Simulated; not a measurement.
C2H6F2GeO, SMILES `CC[O][GeH]([F])[F]`, relaxed with RKS PBE-D4/def2-SVP from a rough embedded geometry. The force threshold is 0.03 eV/Å; the program also tests the step.

Charge 0, multiplicity 1.

Start:

```xyz
12

C    -0.596    1.405    1.303
C    -0.404    0.156    0.404
O     0.757    0.286   -0.425
Ge    0.834   -1.280   -1.367
F    -0.452   -1.262   -2.583
F     2.419   -1.234   -2.251
H    -1.460    1.302    1.918
H    -0.654    2.259    0.624
H     0.377    1.514    1.949
H    -1.308    0.062   -0.201
H    -0.306   -0.715    1.099
H     0.794   -2.493   -0.470
```

```csv
step,energy (eV),largest force (eV/Å),largest move (Å)
1,-66139.6238,2.923,0.000
2,-66139.9286,1.106,0.096
3,-66140.0064,0.233,0.100
4 (rejected),-66140.0053,0.534,0.066
5,-66140.0143,0.041,0.032
6,-66140.0193,0.081,0.080
7,-66140.0204,0.069,0.057
8,-66140.0212,0.042,0.029
9,-66140.0221,0.083,0.105
10,-66140.0225,0.044,0.012
11,-66140.0228,0.017,0.015
12,-66140.0232,0.024,0.043
13 (rejected),-66140.0145,0.263,0.194
14,-66140.0238,0.066,0.094
15,-66140.0243,0.042,0.009
16,-66140.0251,0.026,0.048
17,-66140.0262,0.028,0.080
```

End:

```xyz
12

C    -0.505    1.443    1.259
C    -0.559    0.137    0.488
O     0.713   -0.063   -0.151
Ge    0.947   -1.342   -1.348
F    -0.497   -1.443   -2.328
F     2.224   -0.772   -2.380
H    -1.468    1.627    1.778
H    -0.307    2.293    0.574
H     0.303    1.415    2.017
H    -1.372    0.162   -0.271
H    -0.782   -0.710    1.181
H     1.302   -2.746   -0.818
```

Hardware: 2 threads of an AMD EPYC 7R13 on a shared host and a share of an NVIDIA H100 80 GB. Wall time 38 s, peak host memory 0.82 GiB.
